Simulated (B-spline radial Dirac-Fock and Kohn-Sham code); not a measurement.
**Energy-loss ionisation edge M1 (3s) of Ra**

System: neutral radium, configuration 1s2 2s2 2p6 3s2 3p6 3d10 4s2 4p6 4d10 4f14 5s2 5p6 5d10 6s2 6p6 7s2. The computed values come from a radial atomic solver: the first Born approximation with generalised oscillator strengths from a Dirac-Hartree-Slater potential (longitudinal and transverse terms; continuum final states only, so no white lines or fine structure). The edge is taken at 4822.0 eV (tabulated value).

Partial cross sections σ(β, Δ) in barn, integrated over a window Δ above the edge and up to the collection semi-angle β, for parallel illumination:

```
E₀ (kV)  β (mrad)  Δ = 25 eV  Δ = 50 eV  Δ = 100 eV  Δ = 200 eV  Δ = 300 eV
     80         5     0.0163     0.0322      0.0630       0.121       0.174
     80        10     0.0636      0.126       0.245       0.470       0.677
     80        20      0.230      0.454       0.888        1.71        2.46
     80        50      0.927       1.83        3.57        6.89        9.97
    100        20      0.277      0.548        1.07        2.06        2.97
    100        50          ?          ?           ?           ?           ?
    120         5     0.0253     0.0500      0.0978       0.188       0.270
    120        20      0.320      0.632        1.24        2.38        3.44
    120       100       2.05       3.96        7.68        14.8        21.4
    200         5     0.0452     0.0895       0.175       0.336       0.483
    200        50       1.15       2.25        4.41        8.53        12.4
    300         5     0.0765      0.151       0.296       0.568       0.819
    300        20      0.572       1.13        2.22        4.30        6.25
    300        50       1.24       2.42        4.73        9.14        13.3
```

Problem. Give the row for 100 kV and 50 mrad.

Solution. 0.995 b for 25 eV, 1.96 b for 50 eV, 3.84 b for 100 eV, 7.41 b for 200 eV, 10.7 b for 300 eV.
